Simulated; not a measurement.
The input:
Input:
```yaml
crystal:
  periodic: [false, false, false]
  atoms:
    - {symbol: C, position_ang: [1.24701992, 0.22197963, 0.19072894]}
    - {symbol: C, position_ang: [0.03215475, -0.27921982, -0.35640899]}
    - {symbol: C, position_ang: [-1.27506950, 0.02159251, 0.12017772]}
    - {symbol: H, position_ang: [1.91425546, -0.61745011, 0.44033137]}
    - {symbol: H, position_ang: [1.12260656, 0.88662236, 1.04259355]}
    - {symbol: H, position_ang: [1.83835994, 0.70493350, -0.60250462]}
    - {symbol: H, position_ang: [0.10928443, -0.94898519, -1.21132822]}
    - {symbol: H, position_ang: [-1.81431902, -0.91369587, 0.33603075]}
    - {symbol: H, position_ang: [-1.89021454, 0.40868774, -0.70680523]}
    - {symbol: H, position_ang: [-1.30460378, 0.69377365, 0.97469641]}
basis:
  gaussian:
    orbitals: STO-3G
total_charge: 1
magnetization: {spin_polarized: false}
correlation: {method: ccsd_t}
```

Estimate the MP2 correlation energy that CCSD(T)/STO-3G run with an electronic-structure code returns for this input.

-0.1505 Eh

What is the computed coupled-cluster correlation energy (without the perturbative part) (CCSD(T)/STO-3G)?

-0.1981 Eh

What number of basis functions does CCSD(T)/STO-3G give?

22

What T1 diagnostic does CCSD(T)/STO-3G give?

0.012

Give the total energy at the level CCSD(T)/STO-3G.

-116.2179 Eh
